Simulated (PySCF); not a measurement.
C4H12Al2F2, charge +2, singlet, at a GFN2-xTB geometry of the parent state (such geometries of metal compounds can be far from the true shape) (a state made from the parent by changing its charge); B3LYP/STO-3G (PySCF).

The PySCF input:
```python
from pyscf import gto, scf, dft

mol = gto.M(
    atom='''
Al    1.439670   -0.013625    0.019492
Al   -1.439209    0.013109   -0.019036
F     0.011852    1.166858    0.004279
C     2.186343   -0.026599    1.855478
H     1.907402   -0.917632    2.427831
H     1.870605    0.833356    2.455638
H     3.278521   -0.003649    1.833993
C     2.151819   -0.014332   -1.830677
H     2.837957   -0.844466   -2.018567
H     2.710634    0.895459   -2.067418
H     1.353767   -0.092715   -2.578612
F    -0.011747   -1.167244    0.001135
C    -2.159991    0.020464    1.827635
H    -2.815573   -0.831475    2.027290
H    -2.753953    0.912514    2.044904
H    -1.363778   -0.015084    2.580741
C    -2.178706    0.021340   -1.858001
H    -1.963343   -0.898479   -2.411825
H    -1.799472    0.844376   -2.473083
H    -3.266493    0.122737   -1.842145
''',
    basis='sto-3g',
    charge=2,
    spin=0,
    verbose=4,
)

mf = dft.RKS(mol)
mf.xc = 'b3lyp'
mf.kernel()
```

What the program printed (banner, timings and long lists left out):

```
PySCF version 2.14.0

[INPUT] verbose = 4
[INPUT] num. atoms = 20
[INPUT] num. electrons = 78
[INPUT] charge = 2
[INPUT] spin (= nelec alpha-beta = 2S) = 0
[INPUT] symmetry False subgroup None
[INPUT] Mole.unit = angstrom
[INPUT] Symbol           X                Y                Z      unit          X                Y                Z       unit  Magmom
[...]
nuclear repulsion = 557.850601689879
number of shells = 40
number of NR pGTOs = 180
number of NR cGTOs = 60
basis = sto-3g
ecp = {}

******** <class 'pyscf.dft.rks.RKS'> ********
method = RKS
initial guess = minao
damping factor = 0
level_shift factor = 0
DIIS = <class 'pyscf.scf.diis.CDIIS'>
diis_start_cycle = 1
diis_space = 8
diis_damp = 0
SCF conv_tol = 1e-09
SCF conv_tol_grad = None
SCF max_cycles = 50
direct_scf = True
direct_scf_tol = 1e-13
XC library pyscf.dft.libxc version 7.1.2
    S. Lehtola, C. Steigemann, M. J. T. Oliveira, and M. A. L. Marques,  SoftwareX 7, 1–5 (2018)
XC functionals = b3lyp
    P. J. Stephens, F. J. Devlin, C. F. Chabalowski, and M. J. Frisch,  J. Phys. Chem. 98, 11623 (1994)
radial grids:
    Treutler-Ahlrichs [JCP 102, 346 (1995); DOI:10.1063/1.469408] (M4) radial grids

becke partition: Becke, JCP 88, 2547 (1988); DOI:10.1063/1.454033
pruning grids: <function nwchem_prune>
grids dens level: 3
symmetrized grids: False
atomic radii adjust function: <function treutler_atomic_radii_adjust>
small_rho_cutoff = 0
Set gradient conv threshold to 3.16228e-05
Initial guess from minao.
tot grids = 241056
init E= -833.482491403038
[...]
cycle= 1 E= -832.966803305787  delta_E= 0.516  |g|= 0.618  |ddm|= 4.98
[...]
cycle= 2 E= -831.911202674201  delta_E= 1.06  |g|= 1.59  |ddm|= 3.21
[...]
cycle= 3 E= -833.090047721653  delta_E= -1.18  |g|= 0.313  |ddm|= 2.92
[...]
cycle= 4 E= -833.133607614845  delta_E= -0.0436  |g|= 0.0463  |ddm|= 0.49
[...]
cycle= 5 E= -833.123481287546  delta_E= 0.0101  |g|= 0.145  |ddm|= 0.375
[...]
cycle= 6 E= -833.13319346069  delta_E= -0.00971  |g|= 0.0658  |ddm|= 0.386
[...]
cycle= 7 E= -833.135319411038  delta_E= -0.00213  |g|= 0.0166  |ddm|= 0.109
[...]
cycle= 8 E= -833.135425487397  delta_E= -0.000106  |g|= 0.00445  |ddm|= 0.0234
[...]
cycle= 9 E= -833.135433745558  delta_E= -8.26e-06  |g|= 0.000844  |ddm|= 0.00899
[...]
cycle= 10 E= -833.135434001908  delta_E= -2.56e-07  |g|= 0.000437  |ddm|= 0.00193
[...]
cycle= 11 E= -833.135434076563  delta_E= -7.47e-08  |g|= 9.08e-05  |ddm|= 0.00077
[...]
cycle= 12 E= -833.135434078898  delta_E= -2.33e-09  |g|= 5.86e-05  |ddm|= 0.000196
[...]
cycle= 13 E= -833.135434080457  delta_E= -1.56e-09  |g|= 1.01e-05  |ddm|= 0.00011
[...]
cycle= 14 E= -833.135434080492  delta_E= -3.57e-11  |g|= 5.9e-06  |ddm|= 3.23e-05
[...]
Extra cycle  E= -833.135434079483  delta_E= 1.01e-09  |g|= 4.25e-05  |ddm|= 9.82e-05
converged SCF energy = -833.135434079483
```
